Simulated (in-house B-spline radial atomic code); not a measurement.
The outermost shell (largest non-relativistic mean radius) with and without relativity; Dirac values are averaged over j. Computed with an all-electron radial atomic-structure program (B-spline basis): non-relativistic Hartree-Fock and Dirac-Hartree-Fock, averages of the configuration (point nuclei without relativity, finite nuclei with it).

| ion | configuration | outermost shell | radius non-relativistic (bohr) | radius Dirac (bohr) | radius change (%) | level non-relativistic (eV) | level Dirac (eV) | spin-orbit splitting (eV) |
| --- | --- | --- | --- | --- | --- | --- | --- | --- |
| K2+ | [Ne] 3s2 3p5 | 3p | 1.3611 | 1.3598 | -0.094788 | -46.567 | -46.567 | 0.31553 |
| Se2+ | [Ar] 3d10 4s2 4p2 | 4p | 2.0139 | 2.0054 | -0.42343 | -30.512 | -30.56 | 0.49565 |
| Cs2+ | [Kr] 4d10 5s2 5p5 | 5p | 2.021 | 1.9971 | -1.1785 | -33.530 | -33.753 | 1.9342 |
| Pr2+ | [Xe] 4f3 | 5p | 1.8013 | 1.7654 | -1.9945 | -38.755 | -39.552 | 3.0166 |
| Gd2+ | [Xe] 4f7 5d1 | 5d | 2.339 | 2.3957 | 2.4236 | -19.837 | -19.163 | 0.23529 |
| Pb2+ | [Xe] 4f14 5d10 6s2 | ? | ? | ? | ? | ? | ? | ? |
| At2+ | [Xe] 4f14 5d10 6s2 6p3 | 6p | 2.4455 | 2.3609 | -3.4597 | -26.802 | -27.466 | 3.9399 |
| Ra2+ | [Xe] 4f14 5d10 6s2 6p6 | ? | ? | ? | ? | ? | ? | ? |
| Bh2+ | [Rn] 5f14 6d4 7s1 | 7s | 3.2766 | 2.6455 | -19.261 | -19.782 | -25.539 | - |

Q: Fill in the row of Pb2+.

A: outermost shell: 6s; radius non-relativistic (bohr): 2.5062; radius Dirac (bohr): 2.2338; radius change (%): -10.869; level non-relativistic (eV): -26.317; level Dirac (eV): -30.173.

Q: Fill in the row of Ra2+.

A: outermost shell: 6p; radius non-relativistic (bohr): 2.1315; radius Dirac (bohr): 2.0576; radius change (%): -3.469; level non-relativistic (eV): -32.964; level Dirac (eV): -33.892; spin-orbit splitting (eV): 6.4354.

Run times: 18 timed runs behind this took 0.04 to 2 s of wall time each (median 0.52 s), on one thread (processor not recorded).
